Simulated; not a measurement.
Saddle point of CH5BCl2, singlet (CH₃BCl₂ ([CH3][B]([Cl])[Cl]) + H₂ → BHCl₂ ([Cl][BH][Cl]) + CH₄; bonds formed: B1–H6, C2–H5; bonds broken: B1–C2, H5–H6), PBE0-D4/def2-TZVP structure:

```tsv
atom	x (Å)	y (Å)	z (Å)
B1	-0.7628	0.2133	-0.1636
C2	0.9225	-0.1583	0.0861
Cl3	-1.2639	-0.3941	-1.7782
Cl4	-1.0591	1.9258	0.2907
H5	-0.3079	-0.5921	0.6943
H6	-1.3893	-0.5059	0.7049
H7	1.2707	0.5124	-0.7007
H8	1.3543	0.1715	1.0323
H9	1.2356	-1.1726	-0.1659
```

Energies are electronic, without zero-point energy. Barriers and step energies count from the start structure reached by relaxing down the imaginary mode; all methods use the PBE0-D4 structures, on which another method's saddle can fall below an end. Basis: def2-TZVPP, with def2-QZVPP for the basis limit; cores frozen in the correlated methods. B3LYP uses VWN-RPA correlation. Extrapolation: Hartree–Fock as exp(−7.88 √X), correlation as X^−2.97.

| method | barrier (eV) | step energy (eV) |
| --- | --- | --- |
| SPW92 | 0.871 | -0.074 |
| PBE-D4 | ? | -0.126 |
| BLYP-D4 | ? | -0.167 |
| r2SCAN-D4 | 1.430 | -0.131 |
| B97M-V | 1.540 | -0.156 |
| PBE0-D4 | 1.371 | -0.147 |
| B3LYP-D4 | 1.630 | -0.188 |
| r2SCAN0-D4 | 1.470 | -0.149 |
| BHLYP-D4 | 1.752 | -0.223 |
| CAM-B3LYP-D4 | 1.601 | -0.200 |
| wB97X-V | 1.564 | -0.168 |
| wB97M-V | 1.569 | -0.150 |
| B2PLYP | 1.657 | -0.213 |
| PBE-QIDH | 1.475 | -0.158 |
| RPA on PBE | 1.680 | -0.216 |
| HF | 2.278 | -0.346 |
| MP2 | ? | -0.137 |
| CCSD | 1.714 | -0.218 |
| CCSD(T) | 1.642 | -0.187 |

Question: Fill in the withheld barriers. (Judge from chemistry; the value comes from the calculation.)

Answer: Computed: MP2 1.567; BLYP-D4 1.605; PBE-D4 1.299 eV. Each is the energy of the saddle less that of the start structure, by the same method.

For comparison, the barrier by CCSD(T) at an estimated basis limit (MP2 extrapolated from triple and quadruple zeta, plus CCSD(T) − MP2 in triple zeta) is 1.608 eV.

T1 diagnostic: at most 0.011. The start structure is not quite a true minimum (one mode of 64i cm⁻¹). The end structure is not quite a true minimum (one mode of 50i cm⁻¹).

Labels in which every atom is bracketed show which atoms are joined, not bond orders.

For scale, one of the runs: CCSD(T)/def2-TZVPP, 216 basis functions, launched by `dft run in.yaml --threads 4 --pin off --events-out ev --progress --plain --max-ram 9574MiB`. The run took 73 s on 4 CPU threads of an Intel Xeon (shared host), with 3.1 GiB of host memory at its peak.
